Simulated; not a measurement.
Results of a calculation; reference values are marked as such.
Fm25+, 75 electrons, occupied as [Kr] 4d10 4f14 5s2 5p5.75 5d7.25 (fractional occupations, a model configuration).

Level of theory: Dirac Kohn-Sham, BLYP, spin-unpolarised, spherical densities, finite nucleus; open shells are shared between the two j in proportion to 2j + 1; Fermi nuclear charge, rms radius 5.89 fm (estimated from 0.836 A^(1/3) + 0.57 fm) (a radial shooting solver on a logarithmic mesh with Libxc functionals).

Energy parts (eV):
total: -942809.92
kinetic: 1215124.80
electron-nucleus: -2440603.04
Hartree: 297255.41
exchange-correlation: -14587.09

Orbitals (lengths in bohr, moments of r in powers of bohr; <r^-3> diverges for s and p1/2):
orbital     occ.  eigenvalue (eV)      <r^2>  <r^-3>
1s1/2          2        -142795.2  0.0002052       -
2s1/2          2        -28075.00   0.002977       -
2p1/2          2        -27216.26   0.002004       -
2p3/2          4        -21368.65   0.003159   48070
3s1/2          2        -7745.041    0.01933       -
3p1/2          2        -7342.863    0.01717       -
3p3/2          4        -5964.896    0.02317   12390
3d3/2          4        -5330.894    0.01719    2224
3d5/2          6        -5066.028    0.01876    1622
4s1/2          2        -2521.190    0.08762       -
4p1/2          2        -2333.283    0.08625       -
4p3/2          4        -1955.883     0.1114    3460
4d3/2          4        -1658.846     0.1080   595.6
4d5/2          6        -1591.439     0.1155   421.7
4f5/2          6        -1201.273     0.1030   110.3
4f7/2          8        -1182.316     0.1064   102.1
5s1/2          2        -1030.597     0.3371       -
5p1/2    1.91667        -950.2358     0.3527       -
5p3/2    3.83333        -840.9686     0.4378    1024
5d3/2        2.9        -718.1804     0.4849   164.9
5d5/2       4.35        -699.6544     0.5109   117.4
5f5/2          0        -551.0254     0.6073   26.67
6s1/2          0        -550.4919      1.045       -
5f7/2          0        -546.4715     0.6198   24.82
6p1/2          0        -514.8570      1.120       -
6p3/2          0        -473.4196      1.330   397.9
6d3/2          0        -418.3707      1.521   64.89
6d5/2          0        -411.0518      1.580   46.66

The highest occupied level is 5d5/2 at -699.65 eV. Summed over all electrons, <r^2> = 10.41 bohr^2, which gives a Langevin (diamagnetic) susceptibility term of -8.25 x 10^-6 cm^3/mol. The electron density at the nucleus is 1.218e+07 e/bohr^3. The density falls to 0.001 e/bohr^3 at r = 1.58 bohr.

Cost: the run behind this took 0.16 s on one thread (processor not recorded).
